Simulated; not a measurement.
Reactions of CH₂F₂OSi, SMILES `F[Si]1(F)CO1`.

Calculated with an electronic-structure code (gas phase, PBE0-D4/def2-TZVP geometries, no zero-point term in ΔE). CCSD(T)/CBS adds triple-zeta CCSD(T) − MP2 to the extrapolated MP2 energy (def2 sets, frozen cores). Functionals use def2-TZVPP. B3LYP here is the variant with VWN-RPA as its local correlation; programs differ in this. Elements past krypton have def2 core potentials. For Ge, Se, Sn outer-core shells are correlated without core-valence functions, which leaves a few kJ/mol of doubt a bond. Scalar relativity is left out up to krypton. Each species was taken in one conformer, which may not be the lowest.

```tsv
reaction	HF/CBS(def2) (kcal/mol)	B3LYP-D4 (kcal/mol)	ωB97M-V (kcal/mol)
`F[Si]1(F)CO1` + `F[Si](F)(F)[SeH]` → `F[Si]1([SeH])CO1` + `F[Si](F)(F)F`	-4.8	-3.9	-3.7
`F[Si]1(F)CO1` + `CO[SiH2]N[SiH2]Cl` → `CO[Si]1(F)CO1` + `F[SiH2]N[SiH2]Cl`	-4.0	-2.3	-2.3
`F[Si]1(F)CO1` + `C[O][Sn][OH]` → `CO[Si]1(F)CO1` + `[OH][Sn][F]`	-3.5	-1.9	-1.9
`F[Si]1(F)CO1` + `F[Si](F)(F)[GeH3]` → `F[Si]1([GeH3])CO1` + `F[Si](F)(F)F`	-4.7	-3.6	-3.7
```

(1) Give the CCSD(T)/CBS values in the same order. (Best estimate.)

Largest T1 diagnostic: 0.018, for `[OH][Sn][F]`.

## Answers

(1) Computed: -4.8, -2.4, -1.1, -4.8 kcal/mol.

Wall times of runs on species here: CCSD(T)/def2-TZVPP single point (11 runs), 8.5 s to 5.6 min each. They ran on 2 to 4 threads of various AMD EPYC and Arm Neoverse processors (where recorded), plus one NVIDIA H100 GPU for 2 of the runs. Some shared hosts and GPUs; development build.
